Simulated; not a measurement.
This geometry of CHClFSi (5 atoms, charge -1, multiplicity 1) is a first-order saddle point.

All numbers below come from RKS PBE0/def2-SVP.

```xyz
5
Properties=species:S:1:pos:R:3
C -0.204 -0.306 1.219
Si 0.178 0.162 -0.290
F 1.447 -0.236 -1.288
Cl -1.154 0.580 -1.938
H -0.268 -0.201 2.296
```

Problem. Which two structures does it join? (They come from a converged band through this point; their orientation in space is the band's.)

Solution. No bond is made or broken. The dihedral H5–C1–Si2–Cl4 goes from 180 to 0°.

Initial state:

```xyz
5
Properties=species:S:1:pos:R:3
C -0.595 -0.113 1.271
Si 0.073 0.032 -0.271
F 1.520 -0.051 -1.099
Cl -1.161 0.482 -1.948
H 0.164 -0.350 2.047
```

Final state:

```xyz
5
Properties=species:S:1:pos:R:3
C 0.284 -0.266 1.409
Si 0.183 0.013 -0.252
F 1.503 -0.025 -1.246
Cl -1.264 0.476 -1.818
H -0.706 -0.198 1.908
```

Problem. How far does it lie above each of them?

Solution. 0.258 eV above the first and 0.324 eV above the second. This is the barrier of this one path; another mechanism may lie lower. Limits of this set-up: an anion without diffuse functions, the dipole of an ion depends on the origin.

Time of the run: 2.1 min on 1 thread of Arm Neoverse V2, on a shared host, peak memory 0.12 GiB.
